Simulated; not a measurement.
Reactions of `Cc1ccc(C)nc1`.

Calculated with an electronic-structure code (gas phase, PBE0-D4/def2-TZVP geometries, no zero-point term in ΔE). CBS: MP2 limit from def2 TZ/QZ plus the TZ coupled-cluster correction, frozen cores. This one scheme is used for every species, atoms too. For atomizations the MP2-based limit and the directly extrapolated one differ by several kJ/mol either way, and by 10 to 25 for some Ge, Se and Sn compounds, so smaller differences from it don't rank the levels. Functionals use def2-TZVPP. B3LYP here is the variant with VWN-RPA as its local correlation; programs differ in this. Open shells (•) are unrestricted, without spin–orbit coupling. Spin–orbit coupling would lower the free atoms: a little for C. For Br outer-core shells are correlated without core-valence functions, so the limit isn't a true one: a few kJ/mol of doubt a bond, and 10 to 20 or more in all where bonds break to atoms. Scalar relativity is left out up to krypton. Each species was taken in one conformer, which may not be the lowest.

```tsv
reaction	PBE0-D4 (eV)	PBE-D4 (eV)	B3LYP-D4 (eV)	CCSD(T)/CBS(def2) (eV)
`Cc1ccc(C)nc1` → `[CH2]` (triplet) + `Cc1ccccn1`	4.61	4.70	4.54	4.61
`Cc1ccc(C)nc1` → 7 C• + 9 H• + N•	80.80	82.38	79.87	79.32
`Cc1ccc(C)nc1` → `Cc1ccncc1C`	0.03	0.03	0.03	0.03
`Cc1ccc(C)nc1` → `Cc1cccnc1C`	0.00	0.00	0.00	-0.01
`Cc1ccc(C)nc1` → `Cc1cccc(C)n1`	-0.06	-0.05	-0.06	-0.05
`Cc1ccc(C)nc1` → `NCc1ccccc1`	0.20	0.23	0.20	0.14
`Cc1ccc(C)nc1` + `CB(S)Br` → `CSB(C)Br` + `Cc1cccnc1`	0.19	0.17	0.18	0.17
`Cc1ccc(C)nc1` → `Cc1ccc(N)cc1`	-0.16	-0.16	-0.13	-0.12
`Cc1ccc(C)nc1` → `Cc1ccccc1N`	-0.21	-0.20	-0.17	-0.18
`Cc1ccc(C)nc1` → `N#CC1=CCCCC1`	0.78	0.82	0.78	0.53
```

Largest T1 diagnostic: 0.012, for `Cc1cccc(C)n1`.

Wall times of runs on species here (3 to 17 atoms): PBE0-D4/def2-TZVPP single point (13 runs), 0.5 to 16 s each on 2 to 4 threads, plus one NVIDIA H100 GPU for 10 of the runs; PBE0-D4/def2-TZVP vibrational analysis (4 runs), 1.9 s to 2.9 min each on 2 threads, plus one NVIDIA H100 GPU for 3 of the runs. They ran on AMD EPYC 7R13 or Arm Neoverse V2. The hosts and some GPUs were shared, so the times are rough. The program was a development build.
